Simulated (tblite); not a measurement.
Record of a relaxation.

Compound: C7H10SSi.
Atom-mapped SMILES: `[CH2:1]=[CH:2][CH2:3][C:4]#[C:5]/[CH:6]=[CH:7]/[S:8][SiH3:9]` (hydrogens: H10, H11 on C1; H12 on C2; H13, H14 on C3; H15 on C6; H16 on C7; H17, H18, H19 on Si9)

Computed with GFN2-xTB (tblite), gas phase: L-BFGS steps from a force-field or distance-geometry start until the largest atomic force falls under 0.01 eV/Å. 7 of its 59 geometries are shown.

Step 0: E = -679.2499 eV, largest atomic force 2.363 eV/Å
```
atom  x, y, z in Å  |  force x, y, z in eV/Å
C1      3.813   -1.226    0.555   -1.109   0.406  -1.415
C2      3.067   -0.948   -0.542    1.256  -0.903   1.786
C3      2.816    0.424   -1.055   -0.769   0.356  -0.223
C4      1.364    0.707   -1.048    1.195  -0.154  -0.063
C5      0.184    0.924   -1.017   -0.949   0.216  -0.106
C6     -1.216    1.190   -1.008    0.724   0.003  -0.085
C7     -2.013    0.620   -0.103    0.756  -0.447   0.407
S8     -3.708    0.950   -0.078   -0.895   0.148   0.025
Si9    -4.492   -0.221    1.550   -0.263  -0.301   0.659
H10     4.256   -0.437    1.154   -0.065  -0.237  -0.156
H11     3.957   -2.250    0.877    0.034   0.288  -0.027
H12     2.636   -1.782   -1.092   -0.003   0.301   0.008
H13     3.330    1.185   -0.457   -0.071  -0.135   0.032
H14     3.192    0.496   -2.086   -0.159   0.044   0.060
H15    -1.606    1.884   -1.749    0.123  -0.194   0.156
H16    -1.596   -0.063    0.649   -0.355   0.313  -0.341
H17    -4.200   -1.647    1.302    0.001   0.339  -0.016
H18    -5.964   -0.010    1.648    0.703   0.058  -0.239
H19    -3.829    0.212    2.809   -0.156  -0.101  -0.462
```

Step 10: E = -679.3977 eV, largest atomic force 0.152 eV/Å
```
atom  x, y, z in Å  |  force x, y, z in eV/Å
C1      3.790   -1.218    0.549   -0.036   0.018  -0.130
C2      3.070   -0.956   -0.527    0.064  -0.005   0.064
C3      2.799    0.424   -1.054   -0.030  -0.007   0.013
C4      1.374    0.704   -1.047   -0.084   0.009   0.040
C5      0.189    0.919   -1.027    0.006  -0.082   0.128
C6     -1.194    1.177   -0.985    0.005   0.023  -0.085
C7     -2.016    0.621   -0.092   -0.005  -0.052   0.031
S8     -3.746    0.943   -0.063   -0.002   0.080  -0.087
Si9    -4.470   -0.245    1.579   -0.011  -0.001   0.021
H10     4.251   -0.440    1.137   -0.037   0.009  -0.030
H11     3.967   -2.227    0.881   -0.024   0.004   0.008
H12     2.619   -1.755   -1.103   -0.005  -0.023   0.036
H13     3.313    1.169   -0.439    0.012   0.002  -0.057
H14     3.158    0.497   -2.088    0.046   0.031   0.049
H15    -1.575    1.858   -1.734   -0.057   0.025   0.001
H16    -1.655   -0.066    0.656    0.016  -0.034   0.054
H17    -4.175   -1.645    1.289    0.040   0.035   0.026
H18    -5.898    0.033    1.582    0.079   0.013  -0.037
H19    -3.809    0.216    2.796    0.021  -0.044  -0.042
```

Step 19: E = -679.4072 eV, largest atomic force 0.047 eV/Å
```
atom  x, y, z in Å  |  force x, y, z in eV/Å
C1      3.788   -1.216    0.540   -0.013   0.003  -0.019
C2      3.064   -0.959   -0.532    0.009   0.015   0.000
C3      2.792    0.425   -1.050    0.003  -0.009   0.001
C4      1.367    0.700   -1.032    0.008   0.002   0.002
C5      0.179    0.897   -0.995    0.016  -0.004   0.003
C6     -1.201    1.164   -0.976    0.005   0.004  -0.010
C7     -2.029    0.612   -0.087    0.011  -0.003   0.013
S8     -3.751    0.957   -0.077   -0.003   0.014  -0.020
Si9    -4.450   -0.238    1.566   -0.017  -0.008   0.013
H10     4.243   -0.429    1.122    0.003  -0.014  -0.006
H11     3.962   -2.223    0.881    0.001   0.008   0.009
H12     2.607   -1.760   -1.099    0.005   0.021   0.013
H13     3.311    1.171   -0.440   -0.011  -0.025  -0.005
H14     3.154    0.509   -2.082   -0.017   0.002   0.014
H15    -1.579    1.848   -1.722   -0.003   0.012  -0.021
H16    -1.674   -0.071    0.668   -0.018  -0.029   0.032
H17    -4.141   -1.637    1.291    0.018   0.016  -0.017
H18    -5.871    0.055    1.550   -0.012  -0.014   0.020
H19    -3.780    0.204    2.784    0.018   0.009  -0.020
```

Step 29: E = -679.4092 eV, largest atomic force 0.038 eV/Å
```
atom  x, y, z in Å  |  force x, y, z in eV/Å
C1      3.790   -1.216    0.537   -0.017  -0.006   0.014
C2      3.063   -0.959   -0.532   -0.004   0.018  -0.012
C3      2.790    0.426   -1.048    0.008  -0.011   0.003
C4      1.365    0.700   -1.023    0.024  -0.001   0.002
C5      0.177    0.890   -0.985    0.008  -0.006   0.005
C6     -1.203    1.157   -0.969    0.002   0.000   0.003
C7     -2.036    0.609   -0.082   -0.010   0.004  -0.004
S8     -3.756    0.964   -0.088   -0.024   0.007  -0.006
Si9    -4.448   -0.232    1.559    0.017   0.003  -0.015
H10     4.249   -0.429    1.116   -0.006  -0.021  -0.021
H11     3.957   -2.221    0.886    0.009   0.010  -0.010
H12     2.599   -1.759   -1.097    0.016   0.021   0.027
H13     3.314    1.167   -0.437   -0.016  -0.010  -0.010
H14     3.147    0.514   -2.082   -0.007  -0.007   0.016
H15    -1.578    1.840   -1.718   -0.005   0.008  -0.009
H16    -1.695   -0.077    0.678    0.003   0.003  -0.001
H17    -4.116   -1.621    1.268    0.000  -0.018  -0.005
H18    -5.873    0.040    1.569   -0.007  -0.004   0.008
H19    -3.754    0.217    2.760    0.007   0.010   0.017
```

Step 39: E = -679.4097 eV, largest atomic force 0.014 eV/Å
```
atom  x, y, z in Å  |  force x, y, z in eV/Å
C1      3.790   -1.217    0.539    0.008  -0.004  -0.001
C2      3.061   -0.958   -0.529    0.003   0.000  -0.005
C3      2.789    0.426   -1.046   -0.006  -0.003   0.003
C4      1.365    0.700   -1.020   -0.002  -0.001   0.002
C5      0.175    0.887   -0.978   -0.006   0.008  -0.006
C6     -1.204    1.157   -0.968   -0.003   0.001   0.001
C7     -2.043    0.613   -0.085   -0.003   0.001  -0.004
S8     -3.764    0.968   -0.095   -0.004  -0.005   0.005
Si9    -4.442   -0.232    1.556    0.003   0.005  -0.006
H10     4.254   -0.432    1.115   -0.002  -0.010  -0.002
H11     3.960   -2.224    0.881    0.003   0.006   0.006
H12     2.597   -1.757   -1.091   -0.002   0.005   0.005
H13     3.312    1.169   -0.437    0.002  -0.004  -0.003
H14     3.143    0.510   -2.080    0.001   0.001   0.007
H15    -1.573    1.840   -1.722    0.000   0.000   0.002
H16    -1.706   -0.073    0.677    0.004   0.008  -0.007
H17    -4.109   -1.620    1.260    0.008  -0.011   0.000
H18    -5.868    0.029    1.582   -0.012   0.004  -0.003
H19    -3.745    0.224    2.753    0.011   0.001   0.007
```

Step 48: E = -679.4100 eV, largest atomic force 0.016 eV/Å
```
atom  x, y, z in Å  |  force x, y, z in eV/Å
C1      3.794   -1.221    0.539    0.005   0.002  -0.001
C2      3.059   -0.959   -0.524   -0.006  -0.003   0.002
C3      2.784    0.424   -1.041   -0.007  -0.004   0.007
C4      1.360    0.699   -1.015   -0.001   0.003  -0.001
C5      0.171    0.891   -0.979   -0.002   0.005  -0.007
C6     -1.208    1.163   -0.974    0.003   0.000   0.001
C7     -2.049    0.619   -0.092    0.007   0.001   0.001
S8     -3.772    0.967   -0.099    0.007  -0.001  -0.002
Si9    -4.438   -0.234    1.556    0.010   0.007  -0.011
H10     4.261   -0.438    1.116    0.001   0.001  -0.006
H11     3.966   -2.228    0.880   -0.006   0.007  -0.004
H12     2.591   -1.758   -1.084    0.001  -0.004   0.001
H13     3.309    1.168   -0.434   -0.003  -0.003   0.003
H14     3.138    0.508   -2.075   -0.005   0.000   0.009
H15    -1.574    1.847   -1.729   -0.003  -0.004   0.004
H16    -1.709   -0.065    0.671    0.002  -0.001  -0.002
H17    -4.098   -1.621    1.261   -0.001  -0.009  -0.002
H18    -5.865    0.024    1.587    0.000  -0.001   0.002
H19    -3.731    0.223    2.747    0.001   0.004   0.007
```

Step 58: E = -679.4103 eV, largest atomic force 0.009 eV/Å
```
atom  x, y, z in Å  |  force x, y, z in eV/Å
C1      3.799   -1.224    0.539   -0.002   0.001   0.001
C2      3.053   -0.963   -0.517   -0.004  -0.003   0.004
C3      2.776    0.421   -1.031   -0.001  -0.003   0.002
C4      1.353    0.700   -1.009    0.001   0.000  -0.007
C5      0.166    0.903   -0.987    0.002  -0.004   0.004
C6     -1.214    1.173   -0.982    0.005  -0.001  -0.002
C7     -2.052    0.625   -0.099    0.004   0.002  -0.003
S8     -3.775    0.965   -0.106    0.005  -0.001   0.001
Si9    -4.426   -0.237    1.554   -0.002  -0.001   0.003
H10     4.273   -0.442    1.109    0.001   0.002  -0.001
H11     3.973   -2.231    0.879    0.001   0.001  -0.002
H12     2.580   -1.762   -1.072   -0.009   0.001   0.000
H13     3.301    1.163   -0.422   -0.001   0.000  -0.003
H14     3.131    0.505   -2.065    0.004   0.006   0.005
H15    -1.583    1.854   -1.737   -0.001  -0.002   0.003
H16    -1.707   -0.057    0.663   -0.001   0.003  -0.005
H17    -4.086   -1.624    1.259    0.003  -0.003  -0.002
H18    -5.854    0.015    1.595   -0.006   0.001   0.001
H19    -3.716    0.225    2.741    0.002   0.001   0.003
```

Problem. Summarise the path.

Solution. The energy falls by 15.48 kJ/mol from step 0 to step 58; nine tenths of that is first reached at step 9. It falls at every step. The largest force goes from 2.363 to 0.009 eV/Å. Among the bonds Si9–H18 changes most, from 1.490 to 1.450 Å; the atoms move by 0.071 Å rms after alignment.

Problem. Follow the three bonds and two angles with the largest change from start to end.

Solution. 
```json
{"step": "0", "E above end (kJ/mol)": "15.48", "largest force (eV/Å)": "2.363", "Si9–H18 (Å)": "1.490", "C1=C2 (Å)": "1.356", "C7–S8 (Å)": "1.727", "S8–Si9–H18 (°)": "109.4", "C7–S8–Si9 (°)": "105.4"}
{"step": "3", "E above end (kJ/mol)": "5.32", "largest force (eV/Å)": "1.344", "Si9–H18 (Å)": "1.461", "C1=C2 (Å)": "1.339", "C7–S8 (Å)": "1.765", "S8–Si9–H18 (°)": "107.7", "C7–S8–Si9 (°)": "104.9"}
{"step": "5", "E above end (kJ/mol)": "3.11", "largest force (eV/Å)": "0.192", "Si9–H18 (Å)": "1.454", "C1=C2 (Å)": "1.317", "C7–S8 (Å)": "1.766", "S8–Si9–H18 (°)": "107.0", "C7–S8–Si9 (°)": "104.9"}
{"step": "8", "E above end (kJ/mol)": "1.87", "largest force (eV/Å)": "0.159", "Si9–H18 (Å)": "1.451", "C1=C2 (Å)": "1.318", "C7–S8 (Å)": "1.763", "S8–Si9–H18 (°)": "104.8", "C7–S8–Si9 (°)": "104.7"}
{"step": "10", "E above end (kJ/mol)": "1.22", "largest force (eV/Å)": "0.152", "Si9–H18 (Å)": "1.455", "C1=C2 (Å)": "1.321", "C7–S8 (Å)": "1.760", "S8–Si9–H18 (°)": "103.1", "C7–S8–Si9 (°)": "104.0"}
{"step": "13", "E above end (kJ/mol)": "0.66", "largest force (eV/Å)": "0.109", "Si9–H18 (Å)": "1.452", "C1=C2 (Å)": "1.318", "C7–S8 (Å)": "1.760", "S8–Si9–H18 (°)": "101.8", "C7–S8–Si9 (°)": "103.1"}
{"step": "15", "E above end (kJ/mol)": "0.44", "largest force (eV/Å)": "0.062", "Si9–H18 (Å)": "1.450", "C1=C2 (Å)": "1.318", "C7–S8 (Å)": "1.757", "S8–Si9–H18 (°)": "101.3", "C7–S8–Si9 (°)": "102.8"}
{"step": "18", "E above end (kJ/mol)": "0.33", "largest force (eV/Å)": "0.059", "Si9–H18 (Å)": "1.451", "C1=C2 (Å)": "1.319", "C7–S8 (Å)": "1.755", "S8–Si9–H18 (°)": "101.4", "C7–S8–Si9 (°)": "102.5"}
{"step": "20", "E above end (kJ/mol)": "0.27", "largest force (eV/Å)": "0.041", "Si9–H18 (Å)": "1.451", "C1=C2 (Å)": "1.319", "C7–S8 (Å)": "1.757", "S8–Si9–H18 (°)": "101.5", "C7–S8–Si9 (°)": "102.2"}
{"step": "23", "E above end (kJ/mol)": "0.21", "largest force (eV/Å)": "0.040", "Si9–H18 (Å)": "1.451", "C1=C2 (Å)": "1.318", "C7–S8 (Å)": "1.758", "S8–Si9–H18 (°)": "101.8", "C7–S8–Si9 (°)": "102.0"}
{"step": "25", "E above end (kJ/mol)": "0.17", "largest force (eV/Å)": "0.029", "Si9–H18 (Å)": "1.452", "C1=C2 (Å)": "1.319", "C7–S8 (Å)": "1.757", "S8–Si9–H18 (°)": "102.2", "C7–S8–Si9 (°)": "102.0"}
{"step": "28", "E above end (kJ/mol)": "0.13", "largest force (eV/Å)": "0.045", "Si9–H18 (Å)": "1.451", "C1=C2 (Å)": "1.319", "C7–S8 (Å)": "1.756", "S8–Si9–H18 (°)": "102.5", "C7–S8–Si9 (°)": "101.7"}
{"step": "30", "E above end (kJ/mol)": "0.09", "largest force (eV/Å)": "0.030", "Si9–H18 (Å)": "1.450", "C1=C2 (Å)": "1.319", "C7–S8 (Å)": "1.757", "S8–Si9–H18 (°)": "102.6", "C7–S8–Si9 (°)": "101.3"}
{"step": "33", "E above end (kJ/mol)": "0.08", "largest force (eV/Å)": "0.011", "Si9–H18 (Å)": "1.451", "C1=C2 (Å)": "1.319", "C7–S8 (Å)": "1.757", "S8–Si9–H18 (°)": "102.7", "C7–S8–Si9 (°)": "101.2"}
{"step": "35", "E above end (kJ/mol)": "0.07", "largest force (eV/Å)": "0.012", "Si9–H18 (Å)": "1.451", "C1=C2 (Å)": "1.319", "C7–S8 (Å)": "1.757", "S8–Si9–H18 (°)": "102.8", "C7–S8–Si9 (°)": "101.2"}
{"step": "38", "E above end (kJ/mol)": "0.06", "largest force (eV/Å)": "0.014", "Si9–H18 (Å)": "1.450", "C1=C2 (Å)": "1.319", "C7–S8 (Å)": "1.757", "S8–Si9–H18 (°)": "102.9", "C7–S8–Si9 (°)": "101.1"}
{"step": "40", "E above end (kJ/mol)": "0.05", "largest force (eV/Å)": "0.012", "Si9–H18 (Å)": "1.450", "C1=C2 (Å)": "1.319", "C7–S8 (Å)": "1.757", "S8–Si9–H18 (°)": "102.9", "C7–S8–Si9 (°)": "101.0"}
{"step": "43", "E above end (kJ/mol)": "0.05", "largest force (eV/Å)": "0.015", "Si9–H18 (Å)": "1.451", "C1=C2 (Å)": "1.319", "C7–S8 (Å)": "1.757", "S8–Si9–H18 (°)": "102.9", "C7–S8–Si9 (°)": "101.0"}
{"step": "45", "E above end (kJ/mol)": "0.04", "largest force (eV/Å)": "0.020", "Si9–H18 (Å)": "1.451", "C1=C2 (Å)": "1.319", "C7–S8 (Å)": "1.757", "S8–Si9–H18 (°)": "102.9", "C7–S8–Si9 (°)": "101.0"}
{"step": "48", "E above end (kJ/mol)": "0.03", "largest force (eV/Å)": "0.016", "Si9–H18 (Å)": "1.451", "C1=C2 (Å)": "1.319", "C7–S8 (Å)": "1.757", "S8–Si9–H18 (°)": "102.8", "C7–S8–Si9 (°)": "100.9"}
{"step": "50", "E above end (kJ/mol)": "0.03", "largest force (eV/Å)": "0.024", "Si9–H18 (Å)": "1.451", "C1=C2 (Å)": "1.319", "C7–S8 (Å)": "1.757", "S8–Si9–H18 (°)": "102.8", "C7–S8–Si9 (°)": "101.0"}
{"step": "53", "E above end (kJ/mol)": "0.01", "largest force (eV/Å)": "0.013", "Si9–H18 (Å)": "1.451", "C1=C2 (Å)": "1.319", "C7–S8 (Å)": "1.757", "S8–Si9–H18 (°)": "102.8", "C7–S8–Si9 (°)": "100.8"}
{"step": "55", "E above end (kJ/mol)": "0.00", "largest force (eV/Å)": "0.013", "Si9–H18 (Å)": "1.451", "C1=C2 (Å)": "1.319", "C7–S8 (Å)": "1.756", "S8–Si9–H18 (°)": "102.9", "C7–S8–Si9 (°)": "100.8"}
{"step": "58", "E above end (kJ/mol)": "0.00", "largest force (eV/Å)": "0.009", "Si9–H18 (Å)": "1.450", "C1=C2 (Å)": "1.319", "C7–S8 (Å)": "1.757", "S8–Si9–H18 (°)": "102.9", "C7–S8–Si9 (°)": "100.7"}
```

What follows is the cost of the whole relaxation. On Arm Neoverse N1, one thread, on a shared host, this took 0.86 s wall.
